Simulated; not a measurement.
AlBH5NO, SMILES `OB[NH][AlH2]`. Charge 0, multiplicity 1.

```xyz
9

O     0.182   -1.370   -1.330
B    -0.047   -1.340    0.014
N    -0.135   -0.128    0.764
Al    0.021    1.554    0.178
H     0.280   -0.502   -1.735
H    -0.174   -2.404    0.553
H    -0.308   -0.280    1.748
H    -0.112    2.761    1.186
H     0.292    1.711   -1.378
```

Problem. List the harmonic frequencies (cm⁻¹, unscaled) at PBE0-D4/def2-TZVP. (Estimate.)

Solution. Computed: 154, 167, 229, 466, 582, 588, 644, 684, 715, 794, 926, 1015, 1044, 1158, 1302, 1408, 1921, 1958, 2606, 3605, 3824.

Problem. Is this a minimum?

Solution. Yes, all 21 modes are real.

Problem. Give the ideal-gas thermochemistry at 298.15 K and 1 bar (rigid rotor, harmonic oscillator; point group Cs, symmetry number 1).

Solution. Zero-point energy 154.3 kJ/mol; H(298) − E = 171.9 kJ/mol; entropy 310.9 J/(mol·K), of which translation 162.3, rotation 105.5, vibration 43.0; G(298) − E = 79.2 kJ/mol.

Wall-clock times of runs on this molecule (9 atoms): PBE0-D4/def2-TZVP relaxation, 24 s; PBE0-D4/def2-TZVP vibrational analysis, 1.8 min. They ran on 2 threads of Arm Neoverse V2. The hosts were shared, and the program was a development build.
